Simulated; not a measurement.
The gradient vanishes at this geometry of TeO2.

```xyz
3

Te     0.0000     0.0000     0.0000
O      0.0000     0.0000     1.8875
O      0.0000     0.0000    -1.8875
```
Charge 0, spin multiplicity 1.

**Question.** A frequency calculation with PBE-D3(BJ)/def2-TZVP with def2 ECPs, restricted as run follows. What does it show?

**Answer.** Saddle of order 2, 349i, 349i cm⁻¹. Vibrational wavenumbers (cm⁻¹): 349i, 349i, 692, 695. The lowest imaginary mode moves mainly O2, O3. Stepping along it and relaxing lowers the energy by 47.4 kcal/mol: the bonds are kept, in a shape that is bent, 110° (that point against this one: O–Te 1.81 against 1.89 Å; sorted bond angles differing by up to 70°), and the point group is then C2v (minimum). The finite-difference Hessian keeps the D3 coordination weights fixed.
